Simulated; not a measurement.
NbC₈⁺, 9 atoms. Hardware: 4 threads of Intel Xeon on a shared host.

In the def2 sets Nb takes a core potential; there is no spin–orbit coupling. Correlated methods freeze 8 core orbitals; core or outer-core shells of Nb are correlated, in sets that lack core-valence functions.

(1) How many basis functions does each of these runs have, and roughly what does it cost? LC-ωPBE/def2-TZVP, charge 1 singlet, energy, from earlier orbitals; CCSD(T)/def2-SVP, charge 1 singlet, energy, from earlier orbitals; r2SCAN-D4/def2-TZVP, charge 1 singlet, energy, from earlier orbitals; PBE0-D4/def2-SVP, charge 1 singlet, energy, from earlier orbitals; ωB97X-V/def2-TZVP, charge 1 singlet, energy, from earlier orbitals; PBE0-D4/def2-TZVP, charge 1 singlet, energy, from earlier orbitals; MP2/def2-TZVP, charge 1 singlet, energy, from earlier orbitals; revPBE-D4/def2-TZVP, charge 1 singlet, energy, from earlier orbitals; PBE-D4/def2-SVP, charge 1 singlet, energy, from earlier orbitals; PBE-D4/def2-TZVP, charge 1 singlet, energy and forces, from earlier orbitals; PBE-D4/def2-SVP, charge 1 singlet, relaxation, 7 steps.

Answers

(1) Other jobs shared the machine, so times can vary by a factor of up to 3. A dash marks memory too small to be measured apart from the calling script's.

```json
{"run": "PBE-D4/def2-SVP, charge 1 singlet, energy, from earlier orbitals", "functions": "143", "fitting or Cholesky vectors": "1541", "wall time": "6.5 s", "peak host memory (GiB)": "–"}
{"run": "PBE0-D4/def2-SVP, charge 1 singlet, energy, from earlier orbitals", "functions": "143", "fitting or Cholesky vectors": "1586", "wall time": "8.5 s", "peak host memory (GiB)": "–"}
{"run": "revPBE-D4/def2-TZVP, charge 1 singlet, energy, from earlier orbitals", "functions": "288", "fitting or Cholesky vectors": "1758", "wall time": "16 s", "peak host memory (GiB)": "0.88"}
{"run": "LC-ωPBE/def2-TZVP, charge 1 singlet, energy, from earlier orbitals", "functions": "288", "fitting or Cholesky vectors": "1758", "wall time": "32 s", "peak host memory (GiB)": "1.1"}
{"run": "PBE0-D4/def2-TZVP, charge 1 singlet, energy, from earlier orbitals", "functions": "288", "fitting or Cholesky vectors": "1811", "wall time": "33 s", "peak host memory (GiB)": "1.2"}
{"run": "PBE-D4/def2-TZVP, charge 1 singlet, energy and forces, from earlier orbitals", "functions": "288", "fitting or Cholesky vectors": "1758", "wall time": "38 s", "peak host memory (GiB)": "0.88"}
{"run": "r2SCAN-D4/def2-TZVP, charge 1 singlet, energy, from earlier orbitals", "functions": "288", "fitting or Cholesky vectors": "1758", "wall time": "45 s", "peak host memory (GiB)": "0.93"}
{"run": "ωB97X-V/def2-TZVP, charge 1 singlet, energy, from earlier orbitals", "functions": "288", "fitting or Cholesky vectors": "1782", "wall time": "50 s", "peak host memory (GiB)": "1.6"}
{"run": "PBE-D4/def2-SVP, charge 1 singlet, relaxation, 7 steps", "functions": "143", "fitting or Cholesky vectors": "1541", "wall time": "57 s", "peak host memory (GiB)": "–"}
{"run": "MP2/def2-TZVP, charge 1 singlet, energy, from earlier orbitals", "functions": "288", "fitting or Cholesky vectors": "1945", "wall time": "2 min", "peak host memory (GiB)": "1.2"}
{"run": "CCSD(T)/def2-SVP, charge 1 singlet, energy, from earlier orbitals", "functions": "143", "fitting or Cholesky vectors": "1489", "wall time": "2.2 min", "peak host memory (GiB)": "1.4"}
```
